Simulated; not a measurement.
A structure relaxed at r2SCAN-D4/def2-SVP, charge 0, quintet:

Cartesian coordinates in Å:
```
C -1.043 2.704 0.964
C -2.047 2.258 -0.092
C 1.241 -2.540 -1.137
C 1.857 -2.414 0.252
F -1.285 -0.969 1.074
F 1.268 0.957 -1.068
Fe -0.008 -0.006 0.006
N -0.404 1.548 1.580
N -1.409 1.383 -1.068
N -0.076 -1.916 -1.170
N 1.885 -1.019 0.673
H -1.078 0.887 1.986
H 0.267 1.823 2.295
H -1.566 3.368 1.682
H -0.253 3.304 0.478
H -2.852 1.681 0.398
H -2.512 3.163 -0.534
H -0.588 1.810 -1.513
H -2.061 1.082 -1.790
H -0.716 -2.292 -0.460
H -0.511 -2.001 -2.087
H 1.242 -3.612 -1.421
H 1.881 -2.007 -1.863
H 1.233 -2.970 0.975
H 2.854 -2.902 0.236
H 2.380 -0.411 0.008
H 2.299 -0.911 1.597
```

Task: Give its formula, name or SMILES and point group.

Result: trans-FeF2(en)2 (C4H16F2FeN4). Point group D2 (tolerance 0.1 Å).

Task: Summarise the bond lengths by kind (pairs closer than 1.2 times the sum of covalent radii, bridged metal pairs left out).

Result: 4 × C–N 1.46 Å; 4 × Fe–N 2.24 to 2.25 Å; 2 × F–Fe 1.92 to 1.93 Å; 2 × C–C 1.52 Å; 8 × H–N 1.02 to 1.03 Å; 8 × C–H 1.10 to 1.11 Å. The metal has 6 neighbours: F 1.92 Å, F 1.93 Å, N 2.25 Å, N 2.25 Å, N 2.24 Å, N 2.25 Å.

Time and hardware: the r2SCAN-D4/def2-SVP relaxation behind this (27 atoms in its input) took 33 s on one NVIDIA H100 GPU, with 2 threads of AMD EPYC 7R13. The host and GPU were shared, so the time is rough. The program was a development build.
